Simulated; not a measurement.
All-electron atom: Fr+ in [Rn].

Method: Dirac Kohn-Sham, exchange-only PBE, spin-unpolarised, spherical densities, point nucleus; computed with a radial shooting solver on a logarithmic mesh with Libxc functionals.

Energy parts (eV):
| part | energy |
|---|---|
| total | -661870.27 |
| kinetic | 789952.84 |
| electron-nucleus | -1690588.83 |
| Hartree | 250399.35 |
| exchange | -11633.62 |

Orbitals (lengths in bohr, moments of r in powers of bohr; r(max) is where P^2 peaks):
| orbital | occ. | eigenvalue (eV) | <r^2> | r(max) | small-component weight |
|---|---|---|---|---|---|
| 1s1/2 | 2 | -101217.1 | 0.0003051 | 0.008939 | 1.12e-01 |
| 2s1/2 | 2 | -18500.36 | 0.004539 | 0.05273 | 2.61e-02 |
| 2p1/2 | 2 | -17802.22 | 0.003164 | 0.03815 | 2.62e-02 |
| 2p3/2 | 4 | -14891.85 | 0.004337 | 0.04646 | 2.26e-02 |
| 3s1/2 | 2 | -4565.157 | 0.02937 | 0.1485 | 8.88e-03 |
| 3p1/2 | 2 | -4249.419 | 0.02654 | 0.1380 | 8.83e-03 |
| 3p3/2 | 4 | -3589.007 | 0.03276 | 0.1546 | 7.78e-03 |
| 3d3/2 | 4 | -3080.594 | 0.02477 | 0.1195 | 7.67e-03 |
| 3d5/2 | 6 | -2943.036 | 0.02644 | 0.1239 | 7.40e-03 |
| 4s1/2 | 2 | -1106.939 | 0.1384 | 0.3321 | 3.14e-03 |
| 4p1/2 | 2 | -967.4411 | 0.1392 | 0.3287 | 3.04e-03 |
| 4p3/2 | 4 | -800.3615 | 0.1684 | 0.3617 | 2.64e-03 |
| 4d3/2 | 4 | -575.7785 | 0.1710 | 0.3509 | 2.43e-03 |
| 4d5/2 | 6 | -544.7107 | 0.1807 | 0.3606 | 2.33e-03 |
| 4f5/2 | 6 | -251.1001 | 0.1840 | 0.3121 | 1.98e-03 |
| 4f7/2 | 8 | -243.4822 | 0.1892 | 0.3165 | 1.94e-03 |
| 5s1/2 | 2 | -224.7291 | 0.6301 | 0.7048 | 9.33e-04 |
| 5p1/2 | 2 | -173.5754 | 0.7005 | 0.7313 | 8.42e-04 |
| 5p3/2 | 4 | -137.7701 | 0.8550 | 0.8045 | 7.10e-04 |
| 5d3/2 | 4 | -64.2055 | 1.182 | 0.8937 | 5.23e-04 |
| 5d5/2 | 6 | -59.2456 | 1.261 | 0.9197 | 4.94e-04 |
| 6s1/2 | 2 | -32.3964 | 3.501 | 1.582 | 1.92e-04 |
| 6p1/2 | 2 | -19.6940 | 4.790 | 1.779 | 1.40e-04 |
| 6p3/2 | 4 | -15.1364 | 6.284 | 2.009 | 1.06e-04 |
| 7s1/2 | 0 | -5.7457 | 25.74 | 4.284 | 2.48e-05 |

The highest occupied level is 6p3/2 at -15.136 eV. For comparison, the ionisation energy in NIST's Atomic Spectra Database is 22 eV (semi-empirical). In exact Kohn-Sham theory the highest level is minus the ionisation energy, but local and semilocal functionals leave it too shallow, through self-interaction and a potential that decays too fast; potentials with the right tail come closer. Summed over all electrons, <r^2> = 66.24 bohr^2, which gives a Langevin (diamagnetic) susceptibility term of -52.5 x 10^-6 cm^3/mol. The density falls to 0.001 e/bohr^3 at r = 4.27 bohr.

Cost: the run behind this took 0.23 s of wall time on one thread (processor not recorded).
